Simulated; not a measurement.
Reactions of CH6BNO, SMILES `CB(N)O`.

Isolated molecules relaxed with PBE0-D4/def2-TZVP; ΔE leaves out vibrations. CBS: MP2 limit from def2 TZ/QZ plus the TZ coupled-cluster correction, frozen cores. This one scheme is used for every species. Functionals use def2-TZVPP. For Ga outer-core shells are correlated without core-valence functions, which leaves a few kJ/mol of doubt a bond. Scalar relativity is left out up to krypton. One conformer a species, not always the lowest.

| reaction | CCSD(T)/CBS(def2) (kcal/mol) |
| --- | --- |
| `CB(N)O` + `OCC[SiH2]Cl` → `CB(N)[SiH2]Cl` + `OCCO` | 49.7 |
| `CB(N)O` + `C[SiH3]` → `CB(N)C[SiH3]` + H₂O | ? |
| `CB(N)O` + `CO[SiH2]CN` → `COB(C)O` + `NC[SiH2]N` | 3.9 |
| `CB(N)O` + `C[S][Zn][NH2]` → `CSB(C)O` + `[NH2][Zn][NH2]` | 24.6 |
| `CB(N)O` + `N[CH2][GaH][OH]` → `CB(O)CN` + `[NH2][GaH][OH]` | ? |
| `CB(N)O` + `OCS` → `CB(O)SCO` + NH₃ | 6.3 |
| `CB(N)O` + `C[SiH2][GaH2]` → `C[B](N)[GaH2]` + `C[SiH2]O` | 12.7 |
| `CB(N)O` + `BCC1CO1` → `BCB(C)O` + `NC1CO1` | 23.8 |
| `CB(N)O` + `[SiH3]N[SiH2]O[SiH3]` → `CB(N)O[SiH3]` + `O[SiH2]N[SiH3]` | 3.7 |
| `CB(N)O` + `CC(C)C=O` → `CB(O)C=O` + `CC(C)N` | ? |

(1) Fill in the missing values. (Best estimate.)

Largest T1 diagnostic: 0.015, for `[NH2][Zn][NH2]`.

## Answers

(1) The calculation gave: `CB(N)O` + `C[SiH3]` → `CB(N)C[SiH3]` + H₂O: +24.1 kcal/mol; `CB(N)O` + `N[CH2][GaH][OH]` → `CB(O)CN` + `[NH2][GaH][OH]`: +8.9 kcal/mol; `CB(N)O` + `CC(C)C=O` → `CB(O)C=O` + `CC(C)N`: +38.3 kcal/mol.

Wall times of runs on species here (3 to 15 atoms): PBE0-D4/def2-TZVPP single point (31 runs), 0.2 to 6 s each on 2 to 4 threads, plus one NVIDIA H100 GPU for 2 of the runs; PBE0-D4/def2-TZVP vibrational analysis (21 runs), 0.8 s to 5.3 min each on 2 to 4 threads. They ran on various AMD EPYC, Arm Neoverse and Intel Xeon processors (where recorded). Some hosts and some GPUs were shared, so the times are rough. The program was a development build.
